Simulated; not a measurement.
Input (wB97X/def2-TZVPD):

Input:
```yaml
crystal:
  periodic: [false, false, false]
  atoms:
    - {symbol: In, position_ang: [-0.00000000, -0.00000000, -0.03825785]}
    - {symbol: H, position_ang: [0.00000000, 0.00000000, 1.87463450]}
basis:
  gaussian:
    orbitals: def2-TZVPD
hamiltonian:
  xc: {name: wB97X}
total_charge: -1
magnetization: {spin_polarized: true, initial_magnetization: 1}
```

End of the output:

```
integrals: 0.02 GiB planned
529 factors; their error is unknown
integrals: 0.05 GiB planned
169 factors; integrals over basis functions are off by at most 4.8e-5 eV
mean field: 0.26 GiB planned
mean field evaluation 1: about -5189.9999 eV, gradient 9.6e0 eV
mean field evaluation 2: about -5190.4404 eV, gradient 6.9e0 eV
mean field evaluation 4: about -5190.6098 eV, gradient 3.4e-1 eV
mean field evaluation 8: about -5190.6344 eV, gradient 8.5e-2 eV
mean field evaluation 16: about -5190.6346 eV, gradient 1.1e-4 eV
mean field -5190.63456712 eV, -190.7523020032 hartree, gradient 4.3e-5 eV, S^2 0.752270; 0 other end points of the search recorded, 0 dependent functions left out
reference -5190.63455162 eV, -190.7523014336 hartree; 12, 11 occupied and 53, 54 virtual orbitals, 529 factors
Total energy: -5190.63455162 eV, -190.7523014336 hartree
```
